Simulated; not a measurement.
Isolated molecules relaxed with PBE0-D4/def2-TZVP; ΔE leaves out vibrations. CCSD(T)/CBS adds triple-zeta CCSD(T) − MP2 to the extrapolated MP2 energy (def2 sets, frozen cores). This one scheme is used for every species. Functionals use def2-TZVPP. B3LYP here is the variant with VWN-RPA as its local correlation; programs differ in this. One conformer a species, not always the lowest. Close contacts that the SMILES don't draw, and that count in the energies: Cl···Al 2.50 Å in `[CH3][Al]([AlH2])[CH2]Cl`.

Reaction (ligand exchange at the Al–C bond): `[CH3][Al]([AlH2])[CH2]Cl` + NH₃ → `[CH3][Al]([NH2])[AlH2]` + `CCl`

```
             level  ΔE (kJ/mol)  difference from CCSD(T)/CBS
         r2SCAN-D4        -84.0                          2.7
          B3LYP-D4        -90.0                         -3.3
            B2PLYP        -93.9                         -7.2
    MP2/def2-TZVPP        -87.5                         -0.8
CCSD(T)/def2-TZVPP        -87.1                         -0.4
     HF/def2-QZVPP       -107.2                        -20.5
    MP2/def2-QZVPP        -87.7                         -1.0
      HF/CBS(def2)       -107.4                        -20.7
     MP2/CBS(def2)        -87.1                         -0.4
    CCSD/CBS(def2)        -90.8                         -4.1
       CCSD(T)/CBS        -86.7                            0
```

Largest T1 diagnostic among the species: 0.011.

The D4 term adds +7.0 kJ/mol with B3LYP and +4.0 kJ/mol with PBE0; it sums over pairs of atoms, weighted by their polarisabilities, and B3LYP, whose exchange is more repulsive, gets the larger term. In def2-TZVPP, CCSD(T) changes the Hartree–Fock value by +19.0 kJ/mol (the triples alone add +4.2 kJ/mol) and MP2 changes it by +18.6 kJ/mol.

CCSD(T)/CBS has its own doubt, a few kJ/mol and more with outer-core shells, so smaller differences from it don't rank the levels.

Wall-clock times of runs on species here (4 to 12 atoms): PBE0-D4/def2-TZVPP single point (4 runs), 0.46 to 7 s each; r2SCAN-D4/def2-TZVPP single point (4 runs), 1.4 to 11 s each; PBE0-D4/def2-TZVP relaxation (4 runs), 2.4 s to 3.5 min each; CCSD(T)/def2-TZVPP single point (4 runs), 1.6 s to 6.6 min each. They ran on 2 to 4 threads of various AMD EPYC and Arm Neoverse processors (where recorded). Some hosts were shared, and the program was a development build.
